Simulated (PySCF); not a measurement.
Trends in electronic spectra. Theory: TDDFT B3LYP/def2-SVPD, vertical, gas phase, core orbitals frozen in the response in PySCF 2.14.0, density-fitted response routines. Geometries: PBE0-D3(BJ)/def2-SVP; one conformer of each isolated species. Triplets are in the Tamm–Dancoff approximation. Relativistic effects are left out although some hold elements past zinc.

**Question.** Rank by computed lowest singlet excitation energy, highest first.
A. `C[N+](C)(C)[AlH2-][F]`
B. `c1(Br)ccc(N=C)cc1`
C. `Nc1nc(C(F)(F)F)cs1`
D. `[H]/N=C\c1ccc(Br)cc1`

**Answer.** A (6.52 eV), C (4.78 eV), D (4.39 eV), B (4.06 eV).

```tsv
SMILES	S1 (eV)	gap (eV)	HOMO (eV)	T1 (eV)	f (S1)	S1 mainly
C[N+](C)(C)[AlH2-][F]	6.52	7.27	-7.34	6.26	0.018	H→L (92%)
Nc1nc(C(F)(F)F)cs1	4.78	5.46	-6.54	3.50	0.005	H→L+1 (88%)
[H]/N=C\c1ccc(Br)cc1	4.39	5.01	-7.07	–	0.002	H-1→L (97%)
C=Nc1ccc(Br)cc1	4.06	4.79	-6.52	–	0.152	H→L (82%)
```

H and L stand for HOMO and LUMO; a dash means that no computed state gives the value.

- `C[N+](C)(C)[AlH2-][F]`: Löwdin shares by element: HOMO hydrogen 55% or more, aluminium 34%, fluorine 6%; LUMO carbon 32%, aluminium 13% (atoms not listed hold the other 55%).
- `Nc1nc(C(F)(F)F)cs1`: Löwdin shares by element: HOMO carbon 37% or more, nitrogen 34% (atoms not listed hold the other 29%); LUMO carbon 53% or more, sulfur 22% (atoms not listed hold the other 24%).
- `[H]/N=C\c1ccc(Br)cc1`: Löwdin shares by element: HOMO carbon 30% or more, bromine 28%, nitrogen 11% (atoms not listed hold the other 31%); LUMO carbon 42% or more, nitrogen 18% (atoms not listed hold the other 39%).
- `C=Nc1ccc(Br)cc1`: Löwdin shares by element: HOMO carbon 28% or more, bromine 21%, nitrogen 16% (atoms not listed hold the other 35%); LUMO carbon 45% or more, nitrogen 22% (atoms not listed hold the other 33%).

Time and hardware: 4 timed runs behind this (TDDFT B3LYP/def2-SVPD; inputs of 13 to 17 atoms) needed 46 s to 2.1 min of wall time each, on one thread of Intel Xeon 6975P-C (where recorded). Some hosts were shared, so the times are rough.
